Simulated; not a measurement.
Reactions of CH9NO2Si2, SMILES `CO[SiH](N)O[SiH3]`.

Isolated molecules relaxed with PBE0-D4/def2-TZVP; ΔE leaves out vibrations. CCSD(T)/CBS adds triple-zeta CCSD(T) − MP2 to the extrapolated MP2 energy (def2 sets, frozen cores). This one scheme is used for every species. Functionals use def2-TZVPP. B3LYP here is the variant with VWN-RPA as its local correlation; programs differ in this. For V outer-core shells are correlated without core-valence functions, which leaves a few kJ/mol of doubt a bond. Scalar relativity is left out up to krypton. Each species was taken in one conformer, which may not be the lowest.

```tsv
reaction	CCSD(T)/CBS(def2) (kcal/mol)
`CO[SiH](N)O[SiH3]` + SiH₄ → `N[SiH]([SiH3])O[SiH3]` + CH₃OH	31.0
`CO[SiH](N)O[SiH3]` + H₂ → `N[SiH2]O[SiH3]` + CH₃OH	24.5
`CO[SiH](N)O[SiH3]` + NH₃ → `N[SiH](N)O[SiH3]` + CH₃OH	11.3
`CO[SiH](N)O[SiH3]` + `[NH]=[V]([NH2])([NH2])[Cl]` → `CO[SiH](Cl)O[SiH3]` + `[NH]=[V]([NH2])([NH2])[NH2]`	12.8
`CO[SiH](N)O[SiH3]` + `FC([SiH3])CCl` → `N[SiH]([SiH3])O[SiH3]` + `COC(F)CCl`	30.8
`CO[SiH](N)O[SiH3]` → `CON` + `[SiH]O[SiH3]`	?
`CO[SiH](N)O[SiH3]` + H₂ → `CO[SiH2]N` + `O[SiH3]`	?
`CO[SiH](N)O[SiH3]` → `CO[Si]N` + `O[SiH3]`	63.1
`CO[SiH](N)O[SiH3]` + NH₃ → `CO[SiH](N)N` + `O[SiH3]`	?
`CO[SiH](N)O[SiH3]` + `FBN[SiH3]` → `FBN([SiH3])[SiH3]` + `CO[SiH](N)O`	14.2
```

Problem. Fill in the missing values. (Estimate.)

Solution. The calculation gave: `CO[SiH](N)O[SiH3]` → `CON` + `[SiH]O[SiH3]`: +143.9 kcal/mol; `CO[SiH](N)O[SiH3]` + H₂ → `CO[SiH2]N` + `O[SiH3]`: +28.5 kcal/mol; `CO[SiH](N)O[SiH3]` + NH₃ → `CO[SiH](N)N` + `O[SiH3]`: +16.2 kcal/mol.

Largest T1 diagnostic: 0.032, for `[NH]=[V]([NH2])([NH2])[NH2]`, so its coupled-cluster energy is less sure.

Wall-clock times of runs on species here (2 to 15 atoms): PBE0-D4/def2-TZVPP single point (22 runs), 0.05 to 15 s each on 2 to 4 threads, plus one NVIDIA H100 GPU for 5 of the runs; PBE0-D4/def2-TZVP vibrational analysis (14 runs), 0.15 s to 3.1 min each on 2 to 4 threads, plus one NVIDIA H100 GPU for one of the runs. They ran on various AMD EPYC, Arm Neoverse and Intel Xeon processors (where recorded). Some hosts and some GPUs were shared with other jobs. The program was a development build.
